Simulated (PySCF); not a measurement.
Several orderings of computed values.

Each SMILES stands for a single optimised conformer of the isolated species, non-relativistic unless stated; the electronic structure was computed with PySCF and density fitting.

The conformers computed, where there is a choice (atom-mapped SMILES and torsion angles):
- `[CH3:1][S:2][c:3]1[cH:4][cH:5][p:6][c:7]([Cl:8])[p:9]1`: C1–S2–C3–C4 180°
- `[CH2:1]=[CH:2][CH2:3][C@@H:4]([CH3:5])[C:6](=[O:7])[Cl:8]`: C1–C2–C3–C4 121°, C2–C3–C4–C5 174°, C3–C4–C6–O7 -87°
- `[CH2:1]=[CH:2][C:3]1=[CH:4][Si@H:5]([F:6])[CH:7]=[CH:8]1`: C1–C2–C3–C4 179°
- `[CH3:1][CH:2]([CH3:3])[PH2+:4][CH2:5][C:6]#[N:7]`: C1–C2–P4–C5 56°, C2–P4–C5–C6 51°
- `[CH3:1][CH:2]([CH3:3])[S:4](=[O:5])(=[O:6])[OH:7]`: C1–C2–S4–O5 -173°, H–O7–S4–C2 -124°
- `[CH3:1][SiH2:2][P:3]([SiH3:4])[SiH3:5]`: C1–Si2–P3–Si4 67°
- `[CH3:1][C@@H:2]([OH:3])[C:4]1=[CH:5][C@@H:6]([Cl:7])[CH2:8]1`: C1–C2–C4–C5 -115°, H–O3–C2–C1 167°
- `[CH3:1]/[CH:2]=[C:3](\[CH2:4][CH3:5])[C:6](=[O:7])[Cl:8]`: C2–C3–C4–C5 89°, C2–C3–C6–O7 175°
- `[CH:1]#[C:2]/[CH:3]=[C:4]([F:5])/[CH:6]=[CH:7]/[SiH3:8]`: C3–C4–C6–C7 180°
- `[CH2:1]=[CH:2][C:3]#[C:4][C:5](=[CH2:6])[SiH2:7][F:8]`: C4–C5–Si7–F8 179°
- `[CH3:1][CH2:2][C@@H:3]1[CH2:4][C@H:5]1[C:6](=[O:7])[Cl:8]`: C1–C2–C3–C4 151°, C4–C5–C6–O7 29°
- `[O:1]=[CH:2][O:3][C:4]1=[CH:5][SiH2:6][C:7]1=[O:8]`: O1–C2–O3–C4 0°, C2–O3–C4–C5 1°

**Question.** Rank by electronic spatial extent ⟨r²⟩ about the centre of nuclear charge, lowest first (CAM-B3LYP/def2-SVPD at GFN2-xTB geometries).
A. `C=CC1=C[Si@H](F)C=C1`
B. `Cc1cccc(C#N)[nH+]1`
C. `CSc1ccpc(Cl)p1`
D. `C=CC[C@@H](C)C(=O)Cl`
E. `CC(C)S(=O)(=O)O`
F. `CC(C)[PH2+]CC#N`

**Answer.** E (821 bohr²), F (1087 bohr²), B (1194 bohr²), D (1215 bohr²), A (1299 bohr²), C (2377 bohr²).

**Question.** Give the two extremes of that set in Å².

**Answer.** `CC(C)S(=O)(=O)O`: 230 Å²; `CSc1ccpc(Cl)p1`: 666 Å².

**Question.** Rank by smallest rotational constant, highest first (GFN2-xTB).
A. `C#C[Si@@H]1OCC(=O)O1`
B. `CSc1ccpc(Cl)p1`
C. `CC(C)S(=O)(=O)O`
D. `C[C@@H](O)C1=C[C@@H](Cl)C1`
E. `C[SiH2]P([SiH3])[SiH3]`
F. `C/C=C(\CC)C(=O)Cl`

**Answer.** C (1.749 GHz), A (1.073 GHz), E (0.924 GHz), F (0.873 GHz), D (0.781 GHz), B (0.428 GHz).

**Question.** By how much do the two ends of that ranking differ?

**Answer.** By 1.321 GHz, between `CC(C)S(=O)(=O)O` and `CSc1ccpc(Cl)p1`.

**Question.** Rank by static isotropic polarisability, highest first (CAM-B3LYP/def2-SVPD at GFN2-xTB geometries).
A. `CC(C)S(=O)(=O)O`
B. `C=CC1=C[Si@H](F)C=C1`
C. `CC(C)[PH2+]CC#N`
D. `Cc1cccc(C#N)[nH+]1`
E. `C#C/C=C(F)/C=C/[SiH3]`

**Answer.** E (117.1 au), B (95.0 au), D (87.3 au), C (79.3 au), A (66.3 au).

**Question.** Rank by HOMO–LUMO gap, highest first (CAM-B3LYP/def2-SVPD at GFN2-xTB geometries).
A. `C#C[Si@@H]1OCC(=O)O1`
B. `CC(C)[PH2+]CC#N`
C. `C=CC#CC(=C)[SiH2]F`
D. `C#C/C=C(F)/C=C/[SiH3]`

**Answer.** B (11.57 eV), A (9.56 eV), C (7.61 eV), D (6.97 eV).

**Question.** By how much do the two ends of that ranking differ?

**Answer.** By 4.60 eV, between `CC(C)[PH2+]CC#N` and `C#C/C=C(F)/C=C/[SiH3]`.

**Question.** Rank by lowest triplet excitation (Tamm–Dancoff), highest first (TDA CAM-B3LYP/def2-SVPD at GFN2-xTB geometries).
A. `C#C/C=C(F)/C=C/[SiH3]`
B. `p1c(Cl)pccc1SC`
C. `O=COC1=C[SiH2]C1=O`
D. `C=CC#CC(=C)[SiH2]F`
E. `C=CC[C@@H](C)C(=O)Cl`
F. `CC[C@@H]1C[C@H]1C(=O)Cl`

**Answer.** F (4.80 eV), E (4.44 eV), D (3.10 eV), C (2.82 eV), A (2.60 eV), B (2.49 eV).

**Question.** By how much do the two ends of that ranking differ?

**Answer.** By 2.31 eV, between `CC[C@@H]1C[C@H]1C(=O)Cl` and `CSc1ccpc(Cl)p1`.

**Question.** Rank by lowest singlet excitation, highest first (TDDFT CAM-B3LYP/def2-SVPD at GFN2-xTB geometries).
A. `CC(C)[PH2+]CC#N`
B. `O=C1C(=C[SiH2]1)OC=O`
C. `C=CC1=C[Si@H](F)C=C1`
D. `CSc1ccpc(Cl)p1`
E. `c1ccc(C#N)[nH+]c1C`
F. `C=CC#CC(=C)[SiH2]F`

**Answer.** A (7.53 eV), E (4.96 eV), F (4.69 eV), C (3.87 eV), D (3.60 eV), B (3.35 eV).

**Question.** Give the two extremes of that set as wavelengths.

**Answer.** `O=COC1=C[SiH2]C1=O`: 370 nm; `CC(C)[PH2+]CC#N`: 165 nm.

Wall times: TDDFT B3LYP/def2-SVPD (3 runs, 16 to 17 atoms), 40 to 91 s each; TDDFT CAM-B3LYP/def2-SVPD (11 runs, 12 to 18 atoms), 39 s to 3.3 min each. They ran on one thread of various Arm Neoverse and Intel Xeon processors (where recorded). This isn't a like-for-like benchmark. Some hosts were shared with other jobs.
